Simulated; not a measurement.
Input:

```yaml
crystal:
  lattice:
    - [-3.65, -6.321985, 0.0]
    - [5.475, -3.160993, 0.0]
    - [0.0, 0.0, 11.4683]
  atoms:
    - { symbol: "Y", position: [0.75000002, 0.50000002, 0.0] }
    - { symbol: "Y", position: [0.50000002, 0.33333334, 0.25] }
    - { symbol: "Y", position: [0.75000002, 0.50000002, 0.5] }
    - { symbol: "Y", position: [0.50000002, 0.33333334, 0.75] }
    - { symbol: "Y", position: [0.50000003, 2.0e-08, 0.0] }
    - { symbol: "Y", position: [0.24999999, 0.83333332, 0.25] }
    - { symbol: "Y", position: [0.50000003, 2.0e-08, 0.5] }
    - { symbol: "Y", position: [0.24999999, 0.83333332, 0.75] }
    - { symbol: "Y", position: [0.25, 0.5, 0.0] }
    - { symbol: "Y", position: [-1.0e-08, 0.33333333, 0.25] }
    - { symbol: "Y", position: [0.25, 0.5, 0.5] }
    - { symbol: "Y", position: [-1.0e-08, 0.33333333, 0.75] }
    - { symbol: "Y", position: [0.0, 0.0, 0.0] }
    - { symbol: "Y", position: [0.75000001, 0.83333334, 0.25] }
    - { symbol: "Y", position: [0.0, 0.0, 0.5] }
    - { symbol: "Y", position: [0.75000001, 0.83333334, 0.75] }
    - { symbol: Li, position: [0.74689669, 0.16102327, 0.12117448] }
basis:
  ecutwfc: 420.0
kpoints:
  mp_grid: { grid: [3, 3, 2] }
hamiltonian:
  xc: lda
scf:
  occupations: { method: gaussian, width: 0.05 }
  lower_state_search: "off"
relax:
  f_tol: 0.03
  max_steps: 60
  adjacent_minimum: "off"
```

Command:

```bash
$ dft run input.yaml --threads 4 --pin off --max-ram 10240MiB --backend cpu --events-out ev --progress --plain --runs-dir out
```

Hardware: 4 threads of Intel(R) Xeon(R) Platinum 8375C CPU @ 2.90GHz (Ice Lake) (shared host).

Q: Roughly how long does this run take, and how much memory?

A: 3.2 min, with a peak of 1.5 GiB, for 14 ionic steps.
